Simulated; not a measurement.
The same group exchange along the group B, Al, Ga.

Program: an electronic-structure code. Geometries: PBE0-D4/def2-TZVP. ΔE: electronic, gas phase. CBS: MP2 limit from def2 TZ/QZ plus the TZ coupled-cluster correction, frozen cores. This one scheme is used for every species. Functionals use def2-TZVPP. For Ga outer-core shells are correlated without core-valence functions, which leaves a few kJ/mol of doubt a bond. Scalar relativity is left out up to krypton. One conformer a species, not always the lowest.

```
                                      reaction  PBE-D4 (kJ/mol)  RPA@PBE/def2-TZVPP (kJ/mol)
                 `BNCC` + `CC` → `BC` + `CCNC`              179                          177
`CC[NH][AlH2]` + `CC` → `[CH3][AlH2]` + `CCNC`              121                          126
`CC[NH][GaH2]` + `CC` → `[CH3][GaH2]` + `CCNC`               92                           94
```

Give the CCSD(T)/CBS values in the same order. (Best estimate.)

The calculation gave: 178, 127, 95 kJ/mol.

Largest T1 diagnostic: 0.014, for `CC[NH][GaH2]`.

Wall-clock times of runs on species here: PBE0-D4/def2-TZVP vibrational analysis (8 runs), 20 s to 5.7 min each. They ran on 2 to 4 threads of Arm Neoverse V1 or Intel Xeon at 2.5 GHz (where recorded). Some shared hosts; development build.
